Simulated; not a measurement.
The numbers below are computed, except where a source is named.
Minus the highest occupied eigenvalue as an estimate of the ionisation energy, Fm60+ to Fm79+. The LB94 potential has the -1/r tail that LDA and GGA lack but no energy functional. Level of theory: scalar-relativistic Kohn-Sham, LB94 model potential, spin-polarised, spherical densities, finite nucleus; open shells are filled with parallel spins first (spin-orbit coupling, left out, can overturn this in heavy ions); Fermi nuclear charge, rms radius 5.89 fm (estimated from 0.836 A^(1/3) + 0.57 fm) (a radial shooting solver on a logarithmic mesh with Libxc functionals).

[
 {"species": "Fm60+", "configuration": "[Kr] 4d4", "HOMO": "4d up", "-e(HOMO) (eV)": "3943.1", "<r> (bohr)": "0.274", "IE, NIST (eV)": "3986", "kind": "theory"},
 {"species": "Fm61+", "configuration": "[Kr] 4d3", "HOMO": "4d up", "-e(HOMO) (eV)": "4027.7", "<r> (bohr)": "0.273", "IE, NIST (eV)": "4070", "kind": "theory"},
 {"species": "Fm62+", "configuration": "[Kr] 4d2", "HOMO": "4d up", "-e(HOMO) (eV)": "4112.9", "<r> (bohr)": "0.271", "IE, NIST (eV)": "4160", "kind": "theory"},
 {"species": "Fm63+", "configuration": "[Kr] 4d1", "HOMO": "4d up", "-e(HOMO) (eV)": "4198.7", "<r> (bohr)": "0.270", "IE, NIST (eV)": "4245", "kind": "theory"},
 {"species": "Fm64+", "configuration": "[Kr]", "HOMO": "4p", "-e(HOMO) (eV)": "4717.1", "<r> (bohr)": "0.271", "IE, NIST (eV)": "4586", "kind": "theory"},
 {"species": "Fm65+", "configuration": "[Ar] 3d10 4s2 4p5", "HOMO": "4p down", "-e(HOMO) (eV)": "4803.1", "<r> (bohr)": "0.270", "IE, NIST (eV)": "4670", "kind": "theory"},
 {"species": "Fm66+", "configuration": "[Ar] 3d10 4s2 4p4", "HOMO": "4p down", "-e(HOMO) (eV)": "4889.9", "<r> (bohr)": "0.269", "IE, NIST (eV)": "4760", "kind": "theory"},
 {"species": "Fm67+", "configuration": "[Ar] 3d10 4s2 4p3", "HOMO": "4p up", "-e(HOMO) (eV)": "4984.2", "<r> (bohr)": "0.268", "IE, NIST (eV)": "4840", "kind": "theory"},
 {"species": "Fm68+", "configuration": "[Ar] 3d10 4s2 4p2", "HOMO": "4p up", "-e(HOMO) (eV)": "5071.7", "<r> (bohr)": "0.267", "IE, NIST (eV)": "5420", "kind": "theory"},
 {"species": "Fm69+", "configuration": "[Ar] 3d10 4s2 4p1", "HOMO": "4p up", "-e(HOMO) (eV)": "5159.8", "<r> (bohr)": "0.266", "IE, NIST (eV)": "5510", "kind": "theory"},
 {"species": "Fm70+", "configuration": "[Ar] 3d10 4s2", "HOMO": "4s", "-e(HOMO) (eV)": "5815.9", "<r> (bohr)": "0.251", "IE, NIST (eV)": "5760", "kind": "theory"},
 {"species": "Fm71+", "configuration": "[Ar] 3d10 4s1", "HOMO": "4s up", "-e(HOMO) (eV)": "5912.1", "<r> (bohr)": "0.250", "IE, NIST (eV)": "5860", "kind": "theory"},
 {"species": "Fm72+", "configuration": "[Ar] 3d10", "HOMO": "3d", "-e(HOMO) (eV)": "9291.5", "<r> (bohr)": "0.121", "IE, NIST (eV)": "9200", "kind": "theory"},
 {"species": "Fm73+", "configuration": "[Ar] 3d9", "HOMO": "3d down", "-e(HOMO) (eV)": "9481.3", "<r> (bohr)": "0.120", "IE, NIST (eV)": "9370", "kind": "theory"},
 {"species": "Fm74+", "configuration": "[Ar] 3d8", "HOMO": "3d down", "-e(HOMO) (eV)": "9672.2", "<r> (bohr)": "0.119", "IE, NIST (eV)": "9570", "kind": "theory"},
 {"species": "Fm75+", "configuration": "[Ar] 3d7", "HOMO": "3d down", "-e(HOMO) (eV)": "9864.1", "<r> (bohr)": "0.119", "IE, NIST (eV)": "9770", "kind": "theory"},
 {"species": "Fm76+", "configuration": "[Ar] 3d6", "HOMO": "3d down", "-e(HOMO) (eV)": "10056.9", "<r> (bohr)": "0.118", "IE, NIST (eV)": "9970", "kind": "theory"},
 {"species": "Fm77+", "configuration": "[Ar] 3d5", "HOMO": "3d up", "-e(HOMO) (eV)": "10290.9", "<r> (bohr)": "0.117", "IE, NIST (eV)": "10160", "kind": "theory"},
 {"species": "Fm78+", "configuration": "[Ar] 3d4", "HOMO": "3d up", "-e(HOMO) (eV)": "10488.9", "<r> (bohr)": "0.117", "IE, NIST (eV)": "10660", "kind": "theory"},
 {"species": "Fm79+", "configuration": "[Ar] 3d3", "HOMO": "3d up", "-e(HOMO) (eV)": "10688.0", "<r> (bohr)": "0.116", "IE, NIST (eV)": "10860", "kind": "theory"}
]

Reference values: NIST Atomic Spectra Database (exp. = measured, semi-emp. = semi-empirical, theory = theoretical value adopted there). Open shells are spherical and high-spin; term and fine-structure splittings are not resolved. Spin-orbit splitting is averaged out at the scalar-relativistic level.

Cost: 20 timed runs behind this needed 0.14 to 0.2 s of wall time each (median 0.17 s), on one thread (processor not recorded).
